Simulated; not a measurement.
A set of 12 reactions (group exchange), with CCSD(T)/CBS values in kJ/mol:

```csv
reaction,ΔE
`C[O][Zr]([Cl])([Cl])[NH]C(C)(C)C` + `CNN` → `C[NH][Zr]([Cl])([Cl])[O]C` + `CC(C)(C)NN`,6.6
`C[SiH2]Cl` + `OBO` → `C[SiH2]B(O)O` + HCl,136.0
`CCSC(C)C` + `C[CH](C)[AlH][Cl]` → `C[CH](C)[Al]([Cl])[CH](C)C` + `CCS`,-20.2
`N[C@@H](F)[Si@@H](O)F` + `O[SiH](F)CS` → `O[Si@H](F)C[Si@H](O)F` + `NC(F)S`,-51.8
`OC([SiH3])[AsH2]` + BH₃ → `BC(O)[SiH3]` + `[AsH3]`,-48.3
`C=C=[C](F)[SnH3]` + `NCF` → `N[CH](F)[SnH3]` + `C=C=CF`,29.6
`CCCCO` + `CCC` → `CCCC(C)C` + CH₃OH,7.7
`[CH3][SnH]([F])[SH]` + `CCOCN` → `CC[O][SnH]([CH3])[F]` + `NCS`,44.8
`CCCC(O)CCC` + `[SiH3][AlH][Cl]` → `C[CH2][Al]([SiH3])[Cl]` + `CCCC(C)O`,-35.3
`[Cl][GeH2][SeH]` + `[OH][SnH3]` → `[OH][SnH2][SeH]` + `[Cl][GeH3]`,-36.9
`O[SiH2]C#[C][GeH3]` + `F[SiH2][AlH2]` → `F[SiH2][AlH][GeH3]` + `C#C[SiH2]O`,-16.0
`C=[C](C)[AlH2]` + `C#C[SiH](F)CF` → `FC[SiH](F)[AlH2]` + `C#CC(=C)C`,60.5
```

Program: an electronic-structure code. Geometries: PBE0-D4/def2-TZVP. ΔE: electronic, gas phase. CCSD(T)/CBS is the MP2 limit (def2-TZVPP, def2-QZVPP) plus CCSD(T) − MP2 in def2-TZVPP, frozen cores. This one scheme is used for every species. DFT in def2-TZVPP. B3LYP here is the variant with VWN-RPA as its local correlation; programs differ in this. def2 core potentials past Kr. For As, Ge, Se, Sn, Zr outer-core shells are correlated without core-valence functions, which leaves a few kJ/mol of doubt a bond. Scalar relativity is left out up to krypton. One conformer a species, not always the lowest.

(1) Give the mean, mean absolute and largest difference (level minus CCSD(T)/CBS, kJ/mol) for: PBE-D4, PBE0-D4, B3LYP-D4, ωB97X-V, ωB97M-V, B2PLYP, r2SCAN, PBE0, MP2/def2-TZVPP, CCSD(T)/def2-TZVPP, MP2/def2-QZVPP, HF/CBS(def2), MP2/CBS(def2), CCSD/CBS(def2). (An estimate is asked.)

The largest T1 diagnostic in the set is 0.016, for `C[NH][Zr]([Cl])([Cl])[O]C` (customary mark 0.02).

CCSD(T)/CBS is a level of theory with its own doubt, and the functionals carry their triple-zeta basis error, so these figures describe this set and don't rank the functionals.

## Answers

(1) Computed: 
| level | mean | mean absolute | largest |
| --- | --- | --- | --- |
| PBE-D4 | -5.5 | 8.7 | -25.6 |
| PBE0-D4 | -3.1 | 6.7 | -19.4 |
| B3LYP-D4 | -0.5 | 3.4 | -8.1 |
| ωB97X-V | 0.6 | 3.2 | 6.4 |
| ωB97M-V | 0.5 | 3.7 | -9.3 |
| B2PLYP | 1.4 | 3.7 | 7.2 |
| r2SCAN | -2.5 | 5.9 | -18.1 |
| PBE0 | -3.0 | 7.8 | -20.2 |
| MP2/def2-TZVPP | 3.4 | 4.6 | 11.5 |
| CCSD(T)/def2-TZVPP | 1.4 | 2.7 | 8.5 |
| MP2/def2-QZVPP | 2.6 | 3.9 | 8.8 |
| HF/CBS(def2) | 8.1 | 9.2 | 24.9 |
| MP2/CBS(def2) | 2.1 | 3.9 | 10.5 |
| CCSD/CBS(def2) | 0.6 | 1.1 | 3.3 |

Wall-clock times of runs on species here (2 to 24 atoms): PBE-D4/def2-TZVPP single point (48 runs), 0.25 to 10 s each on 2 to 4 threads, plus one NVIDIA H100 GPU for 9 of the runs; wB97X-V/def2-TZVPP single point (48 runs), 0.6 to 16 s each on 2 to 4 threads, plus one NVIDIA H100 GPU for 9 of the runs; PBE0-D4/def2-TZVP relaxation (48 runs), 0.65 s to 4.1 min each on 2 to 4 threads, plus one NVIDIA H100 GPU for 9 of the runs; PBE0-D4/def2-TZVP vibrational analysis (29 runs), 1.5 s to 4.2 min each on 2 to 4 threads, plus one NVIDIA H100 GPU for one of the runs. They ran on various AMD EPYC, Arm Neoverse and Intel Xeon processors (where recorded). Some hosts and some GPUs were shared, and the program was a development build.
